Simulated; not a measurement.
`F[SiH](F)[SiH](Cl)Cl` + HCl → trichlorosilane + `F[SiH2]F` at 600 K and 1 bar (cleavage of the Si–Si bond).

Isolated molecules relaxed with PBE0-D4/def2-TZVP; ΔE leaves out vibrations. CCSD(T)/CBS adds triple-zeta CCSD(T) − MP2 to the extrapolated MP2 energy (def2 sets, frozen cores). This one scheme is used for every species. Each species was taken in one conformer, which may not be the lowest.

```
               species  CCSD(T)/CBS energy (Eh)  H − E (kJ/mol)  S (J/(mol·K))
`F[SiH](F)[SiH](Cl)Cl`              -1698.73569           138.8          494.7
                   HCl               -460.38127            35.4          207.2
       `Cl[SiH](Cl)Cl`              -1669.16736            79.2          373.7
            `F[SiH2]F`               -489.99391            92.8          309.1
```

H − E and S are ideal-gas, rigid-rotor, harmonic terms from PBE0-D4/def2-TZVP, for one conformer and one mirror image of each species. 1 Eh = 2625.50 kJ/mol, R = 8.31446 J/(mol·K).

Question: By hand: ΔE, ΔH, ΔS and ΔG.

Answer: ΔE = (-1669.16736) + (-489.99391) − (-1698.73569) − (-460.38127) = -0.04431 Eh = -116.3 kJ/mol. Δ(H − E) = 79.2 + 92.8 − 138.8 − 35.4 = -2.2, so ΔH = -118.5 kJ/mol. ΔS = 373.7 + 309.1 − 494.7 − 207.2 = -19.1 J/(mol·K). ΔG = -118.5 − 600 × (-19.1)/1000 = -107.0 kJ/mol.

Question: By hand: the equilibrium constant, and the temperature at which ΔG would vanish if ΔH and ΔS stayed fixed.

Answer: log₁₀ K = −ΔG/(RT ln 10) = 9.3. ΔG = 0 at ΔH/ΔS = 6204 K, far beyond where these terms or the molecules hold.

ΔH outweighs TΔS. A doubt of 5 kJ/mol in ΔE shifts log₁₀ K by 0.4 here. Other conformers and mirror images would add mixing entropy, several J/(mol·K) or more a flexible species. Modes under 60 cm⁻¹, often nearly free rotors, make the harmonic entropy too high. These are equilibria of isolated gas molecules and say nothing of rates. Largest T1 diagnostic: 0.012 (customary marks: 0.02 for closed shells, 0.045 for open ones).

Wall-clock times of runs on species here (2 to 8 atoms): PBE0-D4/def2-TZVP relaxation (4 runs), 0.65 to 20 s each; PBE0-D4/def2-TZVP vibrational analysis (4 runs), 1.5 s to 1.7 min each. They ran on 2 to 4 threads of Arm Neoverse V2 or Intel Xeon Platinum 8488C (where recorded). Some hosts were shared, and the program was a development build.
